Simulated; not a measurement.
`C[Si](C)(C)[Si](C)(C)[Si](C)(C)[Si](C)(C)[Si](C)(C)[Si](C)(C)[Si](C)(C)C`, 71 atoms. Hardware: 2 threads of AMD EPYC 7R13 on a shared host and a share (18 GiB) of an NVIDIA H100 80GB HBM3.

Single mean-field runs in def2-SVP are fitted with def2-universal-jkfit.

Task: How many basis functions does each of these runs have, and roughly what does it cost? PBE-D4/def2-SVP, charge 0 singlet, relaxation, 5 steps; PBE-D4/def2-SVP, charge 0 singlet, energy, from earlier orbitals; PBE-D4/def2-SVP, charge 1 doublet at the geometry of the charge 0 singlet, energy, from earlier orbitals; PBE with 35 % exact exchange/def2-SVP, charge 0 singlet, energy, from earlier orbitals; PBE0-D4/def2-SVP, charge 0 singlet, energy, from earlier orbitals; PBE with 5 % exact exchange/def2-SVP, charge 0 singlet, energy, from earlier orbitals; PBE-D4/def2-SVP, charge -1 doublet at the geometry of the charge 0 singlet, energy, from earlier orbitals; PBE with 10 % exact exchange/def2-SVP, charge 0 singlet, energy, from earlier orbitals; PBE0-D4/def2-SVP, charge -1 doublet at the geometry of the charge 0 singlet, energy; PBE-D4/def2-SVP, charge 0 triplet at the geometry of the charge 0 singlet, energy, from earlier orbitals; PBE with 50 % exact exchange/def2-SVP, charge 0 singlet, energy, from earlier orbitals; PBE with 15 % exact exchange/def2-SVP, charge 0 singlet, energy, from earlier orbitals.

Result: Other jobs shared the machine, so times can vary by a factor of up to 3. A dash marks memory too small to be measured apart from the calling script's.

| run | functions | fitting or Cholesky vectors | wall time | peak host memory (GiB) |
| --- | --- | --- | --- | --- |
| PBE with 35 % exact exchange/def2-SVP, charge 0 singlet, energy, from earlier orbitals | 590 | 2960 | 6.5 s | – |
| PBE with 50 % exact exchange/def2-SVP, charge 0 singlet, energy, from earlier orbitals | 590 | 2960 | 7 s | – |
| PBE-D4/def2-SVP, charge 0 singlet, energy, from earlier orbitals | 590 | 2960 | 7.5 s | – |
| PBE with 15 % exact exchange/def2-SVP, charge 0 singlet, energy, from earlier orbitals | 590 | 2960 | 8 s | – |
| PBE with 5 % exact exchange/def2-SVP, charge 0 singlet, energy, from earlier orbitals | 590 | 2960 | 8.5 s | – |
| PBE-D4/def2-SVP, charge -1 doublet at the geometry of the charge 0 singlet, energy, from earlier orbitals | 590 | 2960 | 9 s | 1.3 |
| PBE with 10 % exact exchange/def2-SVP, charge 0 singlet, energy, from earlier orbitals | 590 | 2960 | 9.5 s | – |
| PBE-D4/def2-SVP, charge 1 doublet at the geometry of the charge 0 singlet, energy, from earlier orbitals | 590 | 2960 | 10 s | 1.2 |
| PBE0-D4/def2-SVP, charge 0 singlet, energy, from earlier orbitals | 590 | 2960 | 11 s | – |
| PBE0-D4/def2-SVP, charge -1 doublet at the geometry of the charge 0 singlet, energy | 590 | 2960 | 14 s | 1.3 |
| PBE-D4/def2-SVP, charge 0 triplet at the geometry of the charge 0 singlet, energy, from earlier orbitals | 590 | 2960 | 19 s | 1.3 |
| PBE-D4/def2-SVP, charge 0 singlet, relaxation, 5 steps | 590 | 2960 | 38 s | 1.1 |
